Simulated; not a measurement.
All-electron atom: Rh41+ in 1s1 2s2 3s1 (not the ground configuration).

Calculated with a radial shooting solver on a logarithmic mesh with Libxc functionals: scalar-relativistic Kohn-Sham, exchange-only LDA, spin-polarised, spherical densities, finite nucleus; open shells are filled with parallel spins first (spin-orbit coupling, left out, can overturn this in heavy ions); Fermi nuclear charge, rms radius 4.4945 fm.

Energy parts (hartree):
total: -1641.51591
kinetic: 1727.08896
electron-nucleus: -3407.75898
Hartree: 61.13946
exchange: -21.98535

Orbitals (lengths in bohr, moments of r in powers of bohr; r(max) is where P^2 peaks):
| orbital | occ. | eigenvalue (hartree) | <1/r> | r(max) |
|---|---|---|---|---|
| 1s up | 1 | -1005.777 | 47.51 | 0.02103 |
| 1s down | 0 | -995.3488 | 47.34 | 0.02109 |
| 2s up | 1 | -240.0499 | 11.62 | 0.1134 |
| 2s down | 1 | -238.9291 | 11.60 | 0.1139 |
| 3s up | 1 | -102.9493 | 4.997 | 0.2912 |
| 3s down | 0 | -101.7279 | 4.992 | 0.2914 |

The highest occupied level is 3s up at -2801.4 eV. The configuration is held as typed, so some empty levels lie below it. Summed over all electrons, <r^2> = 0.1460 bohr^2, which gives a Langevin (diamagnetic) susceptibility term of -0.116 x 10^-6 cm^3/mol. Spin moment in Bohr magnetons: 2. The density falls to 0.001 e/bohr^3 at r = 0.75 bohr.

Run on one thread of a shared host, so times are rough (Arm Neoverse V2): 0.04 s of CPU time, 0.04 s wall, 12 iterations on 2189 mesh points.
